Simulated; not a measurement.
Calculated with an electronic-structure code (gas phase, PBE0-D4/def2-TZVP geometries, no zero-point term in ΔE). CCSD(T)/CBS is the MP2 limit (def2-TZVPP, def2-QZVPP) plus CCSD(T) − MP2 in def2-TZVPP, frozen cores. Functionals use def2-TZVPP. B3LYP here is the variant with VWN-RPA as its local correlation; programs differ in this. One conformer a species, not always the lowest.

Consider the formal exchange of groups at a B–C bond: `BC(F)OC#C` + `CN(C)C` → `BN(C)C` + `C#COC(C)F`.

```json
{"level": "B3LYP-D4", "ΔE (kcal/mol)": "-52.7"}
{"level": "SCS-MP2/def2-TZVPP", "ΔE (kcal/mol)": "-52.7"}
```

Task: What does CCSD(T)/CBS give? (Best estimate.)

Result: The calculation gave: -53.1 kcal/mol. The listed levels differ from it by 0.4, 0.4 kcal/mol.

Largest T1 diagnostic among the species: 0.013.

In def2-TZVPP, CCSD(T) changes the Hartree–Fock value by −2.8 kcal/mol (the triples alone add −0.6 kcal/mol) and MP2 changes it by −3.7 kcal/mol.

CCSD(T)/CBS has its own doubt, a few kJ/mol and more with outer-core shells, so smaller differences from it don't rank the levels.

Wall times of runs on species here (10 to 13 atoms): PBE0-D4/def2-TZVPP single point (4 runs), 2.3 to 6 s each; PBE0-D4/def2-TZVP vibrational analysis (2 runs), 2.4 to 5 min each. They ran on 2 to 4 threads of various Arm Neoverse and Intel Xeon processors (where recorded). Some hosts were shared with other jobs. The program was a development build.
